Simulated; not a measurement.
Consider the ligand exchange at the Si–Se bond: `[SiH3][SiH2][SeH]` + `BNC` → `BN(C)[SiH2][SiH3]` + H₂Se.

Gas-phase electronic energies from the program, PBE0-D4/def2-TZVP geometries. CCSD(T)/CBS adds triple-zeta CCSD(T) − MP2 to the extrapolated MP2 energy (def2 sets, frozen cores). DFT in def2-TZVPP. HSE06 is defined as in plane-wave codes. For Se outer-core shells are correlated without core-valence functions, which leaves a few kJ/mol of doubt a bond. Scalar relativity is left out up to krypton. Each species was taken in one conformer, which may not be the lowest.

```json
{"level": "r2SCANh-D4", "ΔE (kcal/mol)": "8.1"}
{"level": "B2PLYP", "ΔE (kcal/mol)": "7.5"}
{"level": "PBE0", "ΔE (kcal/mol)": "9.8"}
{"level": "HSE06", "ΔE (kcal/mol)": "9.9"}
```

Problem. What does CCSD(T)/CBS give? (Best estimate.)

Solution. The calculation gave: +6.9 kcal/mol. The listed levels differ from it by 1.2, 0.6, 2.9, 3.0 kcal/mol.

Problem. What do rigid-rotor, harmonic-oscillator terms from PBE0-D4/def2-TZVP frequencies (298.15 K, 1 bar) make of the CCSD(T)/CBS value? (An estimate is asked.)

Solution. The program gave: ΔZPE = -2.7 kcal/mol, ΔH = +4.5 kcal/mol, ΔS = -22 J/(mol·K), ΔG = +6.1 kcal/mol.

Largest T1 diagnostic among the species: 0.013.

From BLYP to BHLYP (50 % exact exchange), in def2-TZVPP and without D4, ΔE moves by −1.4 kcal/mol. Leaving LDA and LC-ωPBE aside and taking each functional with its dispersion term where it has one, the values, not all of them listed here, spread over 3.0 kcal/mol, from CAM-B3LYP-D4 to PBE-D4. LDA lies −2.9 kcal/mol from PBE without D4.

CCSD(T)/CBS has its own doubt, a few kJ/mol and more with outer-core shells, so smaller differences from it don't rank the levels.

Wall-clock times of runs on species here (3 to 15 atoms): LC-wPBE/def2-TZVPP single point (4 runs), 0.72 to 4 s each; CAM-B3LYP-D4/def2-TZVPP single point (4 runs), 0.9 to 5.5 s each; r2SCANh-D4/def2-TZVPP single point (4 runs), 1.2 to 8 s each; PBE0-D4/def2-TZVP vibrational analysis (4 runs), 4.5 s to 4.5 min each. They ran on 2 to 4 threads of various AMD EPYC and Arm Neoverse processors. The hosts were shared with other jobs. The program was a development build.
